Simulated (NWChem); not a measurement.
System: C$_{2}$H$_{4}$O$_{2}$; SMILES C1OCO1

Input file for NWChem:

```
start job
memory heap 200 mb stack 900 mb global 1100 mb
geometry units angstroms noautosym nocenter noautoz
  C      0.968922     0.000000     0.000000
  O      0.000000    -1.024093     0.000000
  C     -0.968922     0.000000     0.000000
  O      0.000000     1.024093     0.000000
  H      1.607489     0.000000    -0.906781
  H      1.607489     0.000000     0.906781
  H     -1.607489     0.000000     0.906781
  H     -1.607489     0.000000    -0.906781
end
basis spherical
  C library def2-svp
  O library def2-svp
  H library def2-svp
end
dft
  xc pbe0
  iterations 150
end
cosmo
  do_cosmo_smd true
  solvent thf
end
task dft energy
```

Excerpt of the output:

```
             Northwest Computational Chemistry Package (NWChem) 7.3.0
             --------------------------------------------------------

                             Geometry "geometry" -> ""
                             -------------------------

 Output coordinates in angstroms (scale by  1.889725989 to convert to a.u.)

  No.       Tag          Charge          X              Y              Z
 ---- ---------------- ---------- -------------- -------------- --------------
    1 C                    6.0000     0.96892200     0.00000000     0.00000000
    2 O                    8.0000     0.00000000    -1.02409300     0.00000000
    3 C                    6.0000    -0.96892200     0.00000000     0.00000000
    4 O                    8.0000     0.00000000     1.02409300     0.00000000
    5 H                    1.0000     1.60748900     0.00000000    -0.90678100
    6 H                    1.0000     1.60748900     0.00000000     0.90678100
    7 H                    1.0000    -1.60748900     0.00000000     0.90678100
    8 H                    1.0000    -1.60748900     0.00000000    -0.90678100

 Effective nuclear repulsion energy (a.u.)     131.7799310138

                                 NWChem DFT Module
                                 -----------------

 Summary of "ao basis" -> "ao basis" (spherical)
 ------------------------------------------------------------------------------
       Tag                 Description            Shells   Functions and Types
 ---------------- ------------------------------  ------  ---------------------
 C                          def2-svp                 6       14   3s2p1d
 O                          def2-svp                 6       14   3s2p1d
 H                          def2-svp                 3        5   2s1p

 in cosmo_initialize ...
 calling solv_data for solv:thf

 solvent parameters
 solvname_short: thf
 solvname_long:  tetrahydrofuran
 dielec:        7.4257
 dielecinf:     1.9740
 nonaqueous SMD model solvent descriptors
 dielec:        7.4257
 sola:          0.0000
 solb:          0.4800
 solc:          0.0000
 solg:         39.4400
 solh:          0.0000
 soln:          1.4050

          ---------------
          -cosmo- solvent
          ---------------
 Cosmo: York-Karplus, doi: 10.1021/jp992097l
 dielectric constant -eps-     =   7.43
 screen = (eps-1)/(eps    )    =   0.86533
 surface charge correction     = lagrangian

   van der Waals surface
 --------------------------

 ---------- ATOMIC COORDINATES (A.U.) ------------ VDWR(ANG.) --
     1    1.83099708    0.00000000    0.00000000     1.850
     2    0.00000000   -1.93525516    0.00000000     2.294
     3   -1.83099708    0.00000000    0.00000000     1.850
     4    0.00000000    1.93525516    0.00000000     2.294
     5    3.03771374    0.00000000   -1.71356762     1.200
     6    3.03771374    0.00000000    1.71356762     1.200
     7   -3.03771374    0.00000000    1.71356762     1.200
     8   -3.03771374    0.00000000   -1.71356762     1.200
 number of segments per atom =        128
 number of   points per atom =        128
 atom (   nspa,  nppa )
 ----------------------
    1 (     20,     0 )       0
    2 (     76,     0 )       0
    3 (     20,     0 )       0
    4 (     76,     0 )       0
    5 (     48,     0 )       0
    6 (     48,     0 )       0
    7 (     48,     0 )       0
    8 (     48,     0 )       0
 number of -cosmo- surface points =      384
 molecular surface =    109.866 angstrom**2
 molecular volume  =     93.708 angstrom**3
 -lineq- algorithm             =   0
 -bem- low  level              =   3
 -bem- from -octahedral-
 gaussian surface charge width =   4.50000
 degree of switching           =   1.00000
 switching function tolerance  =   0.00010
 atomic radii =
 --------------
    1  6.000  1.850
    2  8.000  2.294
    3  6.000  1.850
    4  8.000  2.294
    5  1.000  1.200
    6  1.000  1.200
    7  1.000  1.200
    8  1.000  1.200
 ...... end of -cosmo- initialization ......

 nat:                     8
 ixmem:                  3618
 calling mnsol_interface()
 G(SMD-CDS) energy (kcal/mol)  =    -0.586
 SMD-CDS SASA (angstrom**2)    =   106.639

            General Information
            -------------------
          SCF calculation type: DFT
          Wavefunction type:  closed shell.
          No. of atoms     :     8
          No. of electrons :    32
           Alpha electrons :    16
            Beta electrons :    16
          Charge           :     0
          Spin multiplicity:     1
          Use of symmetry is: off; symmetry adaption is: off
          Maximum number of iterations: 150
          AO basis - number of functions:    76
                     number of shells:    36
          Convergence on energy requested:  1.00D-06
          Convergence on density requested:  1.00D-05
          Convergence on gradient requested:  5.00D-04

              XC Information
              --------------
                         PBE0 Method XC Functional
                     Hartree-Fock (Exact) Exchange  0.250
          PerdewBurkeErnzerhof Exchange Functional  0.750
            Perdew 1991 LDA Correlation Functional  1.000 local
           PerdewBurkeErnz. Correlation Functional  1.000 non-local

             Grid Information
             ----------------
          Grid used for XC integration:  medium
          Radial quadrature: Mura-Knowles
          Angular quadrature: Lebedev.
          Tag              B.-S. Rad. Rad. Pts. Rad. Cut. Ang. Pts.
          ---              ---------- --------- --------- ---------
          C                   0.70       49           8.0       434
          O                   0.60       49           7.0       434
          H                   0.35       45          10.0       434
          Grid pruning is: on
          Number of quadrature shells:   376
          Spatial weights used:  Erf1

      Superposition of Atomic Density Guess
      -------------------------------------

 Sum of atomic energies:        -226.62904483

      Non-variational initial energy
      ------------------------------

 Total energy =    -228.760231
 1-e energy   =    -570.466718
 2-e energy   =     209.926556
 HOMO         =      -0.284110
 LUMO         =       0.097972

   convergence    iter        energy       DeltaE   RMS-Dens  Diis-err
 ---------------- ----- ----------------- --------- --------- ---------
     COSMO gas phase
 d= 0,ls=0.0,diis     1   -228.4751680167 -3.60D+02  1.50D-02  9.30D-01
 d= 0,ls=0.0,diis     2   -228.4358683807  3.93D-02  8.15D-03  1.50D+00
 d= 0,ls=0.0,diis     3   -228.5799751945 -1.44D-01  1.32D-03  1.72D-02
 d= 0,ls=0.0,diis     4   -228.5811182820 -1.14D-03  6.03D-04  3.51D-03
 d= 0,ls=0.0,diis     5   -228.5814862444 -3.68D-04  6.81D-05  3.15D-05
  Resetting Diis
 d= 0,ls=0.0,diis     6   -228.5814902365 -3.99D-06  5.06D-06  1.01D-07
 d= 0,ls=0.0,diis     7   -228.5814902508 -1.44D-08  1.24D-06  6.75D-09

   convergence    iter        energy       DeltaE   RMS-Dens  Diis-err
 ---------------- ----- ----------------- --------- --------- ---------
     COSMO solvation phase
 d= 0,ls=0.0,diis     1   -228.5866480510 -5.16D-03  1.18D-03  9.94D-04
 d= 0,ls=0.0,diis     2   -228.5868718444 -2.24D-04  2.29D-04  4.92D-04
 d= 0,ls=0.0,diis     3   -228.5869104955 -3.87D-05  8.78D-05  1.09D-04
 d= 0,ls=0.0,diis     4   -228.5869199742 -9.48D-06  2.10D-05  4.82D-06
 d= 0,ls=0.0,diis     5   -228.5869204703 -4.96D-07  4.78D-06  3.65D-07

         Total DFT energy =     -228.586920470258
      One electron energy =     -572.742466251076
           Coulomb energy =      241.804392503129
    Exchange-Corr. energy =      -29.280953857932
 Nuclear repulsion energy =      131.779931013783

             COSMO energy =       -0.147823878162

 Numeric. integr. density =       32.000002141469

                                COSMO-SMD solvation results
                                ---------------------------

             internal energy in gas <Psi(g)|H|Psi(g)> =      -228.581490250831
         internal energy in solvent <Psi(s)|H|Psi(s)> =      -228.581197604405
                               delta internal energy  =         0.000292646426 (    0.18 kcal/mol)
   total free energy in solvent <Psi(s)|H+V/2|Psi(s)> =      -228.585987259247
 polarization energy contribution <Psi(s)|V/2|Psi(s)> =        -0.004789654842 (   -3.01 kcal/mol)
    total free energy in solvent including G(SMD-CDS) =      -228.586920470258
                       G(SMD-CDS) energy contribution =        -0.000933211011 (   -0.59 kcal/mol)
     1 M fixed-concentration free energy of solvation =        -0.005430219427 (   -3.41 kcal/mol)

                       DFT Final Molecular Orbital Analysis
                       ------------------------------------

 Vector   14  Occ=2.000000D+00  E=-3.426528D-01
              MO Center= -8.4D-11, -6.6D-08, -4.2D-10, r^2= 1.9D+00
   Bfn.  Coefficient  Atom+Function         Bfn.  Coefficient  Atom+Function
  ----- ------------  ---------------      ----- ------------  ---------------
    19      0.442514  2 O  py                47      0.442514  4 O  py
    22      0.314765  2 O  py                50      0.314765  4 O  py
     5     -0.205038  1 C  py                33     -0.205038  3 C  py
    17     -0.110945  2 O  s                 45      0.110945  4 O  s
    16     -0.088842  2 O  s                 44      0.088842  4 O  s

 Vector   15  Occ=2.000000D+00  E=-3.258112D-01
              MO Center= -1.9D-12,  7.5D-09,  6.8D-10, r^2= 1.6D+00
   Bfn.  Coefficient  Atom+Function         Bfn.  Coefficient  Atom+Function
  ----- ------------  ---------------      ----- ------------  ---------------
    20      0.462663  2 O  pz                48     -0.462663  4 O  pz
    23      0.360147  2 O  pz                51     -0.360147  4 O  pz
    11     -0.029684  1 C  d -1              39     -0.029684  3 C  d -1

 Vector   16  Occ=2.000000D+00  E=-2.540437D-01
              MO Center=  8.5D-10, -9.6D-09, -4.3D-10, r^2= 2.6D+00
   Bfn.  Coefficient  Atom+Function         Bfn.  Coefficient  Atom+Function
  ----- ------------  ---------------      ----- ------------  ---------------
    20      0.373627  2 O  pz                48      0.373627  4 O  pz
    23      0.278238  2 O  pz                51      0.278238  4 O  pz
    57      0.221354  5 H  s                 62     -0.221354  6 H  s
    67     -0.221354  7 H  s                 72      0.221354  8 H  s
     6     -0.168377  1 C  pz                34     -0.168377  3 C  pz

 Vector   17  Occ=0.000000D+00  E= 7.189656D-02
              MO Center= -5.5D-10, -6.0D-09, -9.9D-12, r^2= 3.0D+00
   Bfn.  Coefficient  Atom+Function         Bfn.  Coefficient  Atom+Function
  ----- ------------  ---------------      ----- ------------  ---------------
    17      0.806690  2 O  s                 45     -0.806690  4 O  s
     8      0.734059  1 C  py                36      0.734059  3 C  py
     5      0.356415  1 C  py                33      0.356415  3 C  py
    22      0.222039  2 O  py                50      0.222039  4 O  py
    16      0.169524  2 O  s                 44     -0.169524  4 O  s

 Vector   18  Occ=0.000000D+00  E= 9.120716D-02
              MO Center=  2.2D-08,  1.5D-09,  8.9D-09, r^2= 6.6D+00
   Bfn.  Coefficient  Atom+Function         Bfn.  Coefficient  Atom+Function
  ----- ------------  ---------------      ----- ------------  ---------------
     3      1.183274  1 C  s                 31      1.183273  3 C  s
    58     -1.000419  5 H  s                 63     -1.000419  6 H  s
    68     -1.000419  7 H  s                 73     -1.000419  8 H  s
     7      0.625598  1 C  px                35     -0.625598  3 C  px
     2      0.206364  1 C  s                 30      0.206364  3 C  s

 Vector   19  Occ=0.000000D+00  E= 1.229837D-01
              MO Center= -2.1D-08,  5.7D-10,  3.5D-08, r^2= 7.3D+00
   Bfn.  Coefficient  Atom+Function         Bfn.  Coefficient  Atom+Function
  ----- ------------  ---------------      ----- ------------  ---------------
     3      1.705974  1 C  s                 31     -1.705974  3 C  s
    58     -1.084281  5 H  s                 63     -1.084281  6 H  s
    68      1.084281  7 H  s                 73      1.084281  8 H  s
     7      0.314791  1 C  px                35      0.314791  3 C  px
     2      0.222962  1 C  s                 30     -0.222962  3 C  s

     Multipole analysis of the density
     ---------------------------------

     L   x y z        total         alpha         beta         nuclear
     -   - - -        -----         -----         ----         -------
     0   0 0 0     -0.000000    -16.000000    -16.000000     32.000000

     1   1 0 0     -0.000000     -0.000000     -0.000000      0.000000
     1   0 1 0      0.000000      0.000000      0.000000      0.000000
     1   0 0 1     -0.000000     -0.000000     -0.000000      0.000000

     2   2 0 0    -13.703130    -45.422276    -45.422276     77.141423
     2   1 1 0     -0.000000     -0.000000     -0.000000      0.000000
     2   1 0 1      0.000000      0.000000      0.000000      0.000000
     2   0 2 0    -21.328554    -40.625977    -40.625977     59.923400
     2   0 1 1      0.000000      0.000000      0.000000      0.000000
     2   0 0 2    -16.762848    -14.254052    -14.254052     11.745256
```

Level: PBE0/def2-SVP, SMD on the gas-phase geometry. The geometry was optimised at PBE0/def2-SVP. Solvent: tetrahydrofuran.
